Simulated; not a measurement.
Harmonic frequencies (cm⁻¹) at PBE0-D4/def2-TZVP from the program: 92, 102, 116, 127, 190, 280, 342, 493, 514, 546, 586, 672, 728, 827, 855, 864, 928, 936, 966, 1238, 1461, 2228, 2246, 2248, 2712, 3098, 3157.

Problem. Which molecule is it?
A. `NC1NC[SiH2]1`
B. `[F][Ge]1([SiH3])[BH][CH2]1`
C. `C=C(O)[SiH2]C=O`
D. `FC[SiH2]S`

Solution. B.

Wall times of runs on species here: PBE0-D4/def2-TZVP vibrational analysis (4 runs), 1.8 to 3.9 min each. They ran on 2 to 4 threads of Arm Neoverse V2 or Intel Xeon Platinum 8488C (where recorded). Some shared hosts; development build.
